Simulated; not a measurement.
Reactions of AlBH5NO (`B[O][AlH][NH2]`).

Program: an electronic-structure code. Geometries: PBE0-D4/def2-TZVP. ΔE: electronic, gas phase. CBS: MP2 limit from def2 TZ/QZ plus the TZ coupled-cluster correction, frozen cores. This one scheme is used for every species. Functionals use def2-TZVPP. For Ga, Ge outer-core shells are correlated without core-valence functions, which leaves a few kJ/mol of doubt a bond. Scalar relativity is left out up to krypton. One conformer a species, not always the lowest.

```
                                                                                       reaction  CCSD(T)/CBS(def2) (kcal/mol)
                                           `B[O][AlH][NH2]` + `C=C` → `C=[CH][AlH][NH2]` + `BO`                          31.8
                                      `B[O][AlH][NH2]` + `CB(C)C` → `BB(C)C` + `C[O][AlH][NH2]`                          64.0
                        `B[O][AlH][NH2]` + `[CH3][GaH2]` → `[BH2][GaH][CH3]` + `[NH2][AlH][OH]`                             ?
                `B[O][AlH][NH2]` + `[SiH3]CC[SiH2]Cl` → `[NH2][AlH][CH2][SiH2]Cl` + `BOC[SiH3]`                          39.5
                            `B[O][AlH][NH2]` + `C[NH][ZnH]` → `B[N](C)[ZnH]` + `[NH2][AlH][OH]`                          -5.2
                        `B[O][AlH][NH2]` + `BS[CH2][GeH3]` → `B[S][AlH][NH2]` + `BO[CH2][GeH3]`                          21.9
                                    `B[O][AlH][NH2]` + `COB(F)S` → `BOB(F)S` + `C[O][AlH][NH2]`                           8.8
`B[O][AlH][NH2]` + `[CH3][Ge]([NH2])([OH])[F]` → `B[O][AlH][CH3]` + `[NH2][Ge]([NH2])([OH])[F]`                             ?
                     `B[O][AlH][NH2]` + `C=C[CH2][GeH3]` → `C=[CH][AlH][NH2]` + `BO[CH2][GeH3]`                             ?
                                         `B[O][AlH][NH2]` + `COCN` → `BNCOC` + `[NH2][AlH][OH]`                          -0.8
```

Fill in the missing values. (An estimate is asked.)

Computed: `B[O][AlH][NH2]` + `[CH3][GaH2]` → `[BH2][GaH][CH3]` + `[NH2][AlH][OH]`: +36.7 kcal/mol; `B[O][AlH][NH2]` + `[CH3][Ge]([NH2])([OH])[F]` → `B[O][AlH][CH3]` + `[NH2][Ge]([NH2])([OH])[F]`: +16.3 kcal/mol; `B[O][AlH][NH2]` + `C=C[CH2][GeH3]` → `C=[CH][AlH][NH2]` + `BO[CH2][GeH3]`: +49.5 kcal/mol.

Largest T1 diagnostic: 0.016, for `B[N](C)[ZnH]`.

Wall times of runs on species here (5 to 14 atoms): PBE0-D4/def2-TZVPP single point (26 runs), 0.5 to 5.5 s each on 2 to 4 threads, plus one NVIDIA H100 GPU for one of the runs; PBE0-D4/def2-TZVP relaxation (26 runs), 2.9 s to 1.7 min each on 2 to 4 threads, plus one NVIDIA H100 GPU for 2 of the runs; CCSD(T)/def2-TZVPP single point (24 runs), 2.5 s to 7.7 min each on 2 to 4 threads, plus one NVIDIA H100 GPU for 5 of the runs; PBE0-D4/def2-TZVP vibrational analysis (16 runs), 12 s to 3.2 min each on 2 to 4 threads. They ran on various AMD EPYC, Arm Neoverse and Intel Xeon processors (where recorded). Some hosts and some GPUs were shared, so the times are rough. The program was a development build.
